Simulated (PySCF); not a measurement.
Order these species by their calculated properties.

Species are written as SMILES; each is one conformer at its optimised geometry, gas phase, non-relativistic unless stated; the electronic structure was computed with PySCF and density fitting.

Dipoles, sizes and rotational constants follow the conformer. The torsions of the flexible species, by atom-mapped SMILES:
- `[CH2:1]=[CH:2][C:3](=[O:4])[Si@@H:5]([CH3:6])[F:7]`: C1–C2–C3–O4 6°, C2–C3–Si5–C6 -106°
- `[N:1]#[C:2][CH2:3][C:4]([NH2:5])=[O:6]`: C2–C3–C4–N5 -31°, H–N5–C4–C3 8°, H–N5–C4–C3 179°
- `[CH3:1][C@@H:2]([F:3])[S@@:4]([CH3:5])=[O:6]`: C1–C2–S4–C5 -67°
- `[Cl:1][CH2:2][CH2:3][C@@H:4]1[C@H:5]2[CH2:6][C@@H:7]12`: Cl1–C2–C3–C4 180°, C2–C3–C4–C5 -84°
- `[OH:1][SiH2:2][SiH:3]([SiH3:4])[SiH3:5]`: O1–Si2–Si3–Si4 63°, H–O1–Si2–Si3 180°

Question: Rank by electronic spatial extent ⟨r²⟩ about the centre of nuclear charge, lowest first (B3LYP/def2-SVPD at GFN2-xTB geometries).
A. `ClCC[C@@H]1[C@H]2C[C@@H]12`
B. `N#CCC(N)=O`
C. `C[C@@H](F)[S@@](C)=O`
D. `c1(pccpc1[SiH3])C`
E. `C(C=C)([Si@@H](C)F)=O`
F. `O[SiH2][SiH]([SiH3])[SiH3]`

Answer: B (573 bohr²), C (692 bohr²), E (1070 bohr²), A (1398 bohr²), F (1436 bohr²), D (1616 bohr²).

Question: Rank by static isotropic polarisability, lowest first (B3LYP/def2-SVPD at GFN2-xTB geometries).
A. `O[SiH2][SiH]([SiH3])[SiH3]`
B. `Cc1pccpc1[SiH3]`
C. `C=CC(=O)[Si@@H](C)F`
D. `C[C@@H](F)[S@@](C)=O`
E. `N#CCC(N)=O`

Answer: E (51.0 au), D (64.5 au), C (78.0 au), A (124.4 au), B (137.3 au).

Question: Rank by dipole moment, highest first (B3LYP/def2-SVPD at GFN2-xTB geometries).
A. `[S@@]([C@@H](C)F)(C)=O`
B. `O[SiH2][SiH]([SiH3])[SiH3]`
C. `c1(C)pccpc1[SiH3]`
D. `N#CCC(N)=O`

Answer: A (2.23 D), D (1.78 D), B (1.35 D), C (0.46 D).

Question: Rank by lowest singlet excitation, lowest first (TDDFT B3LYP/def2-SVPD at GFN2-xTB geometries).
A. `CC1=PC=CP=C1[SiH3]`
B. `C[C@@H](F)[S@@](C)=O`
C. `[C@H]12[C@H](CCCl)[C@H]1C2`
D. `O[SiH2][SiH]([SiH3])[SiH3]`

Answer: A (4.11 eV), B (5.57 eV), D (6.03 eV), C (6.69 eV).

Question: Rank by HOMO energy, lowest first (B3LYP/def2-SVPD at GFN2-xTB geometries).
A. `Cc1pccpc1[SiH3]`
B. `ClCC[C@@H]1[C@H]2C[C@@H]12`
C. `N#CCC(N)=O`
D. `C=CC(=O)[Si@@H](C)F`

Answer: C (-7.92 eV), B (-7.20 eV), D (-6.85 eV), A (-6.72 eV).

By how much do the two ends of that ranking differ?

By 1.20 eV, between `Cc1pccpc1[SiH3]` and `N#CCC(N)=O`.

Question: Rank by HOMO–LUMO gap, lowest first (B3LYP/def2-SVPD at GFN2-xTB geometries).
A. `[S@@]([C@@H](C)F)(C)=O`
B. `c1(C)pccpc1[SiH3]`
C. `O[SiH2][SiH]([SiH3])[SiH3]`
D. `N#CCC(N)=O`

Answer: B (4.26 eV), A (6.71 eV), C (6.89 eV), D (7.40 eV).

Time and hardware: 6 timed runs behind this (TDDFT B3LYP/def2-SVPD; inputs of 10 to 16 atoms) took 12 s to 2.5 min of wall time each (median 52 s), on one thread of Arm Neoverse N1 (where recorded). Some hosts were shared with other jobs.
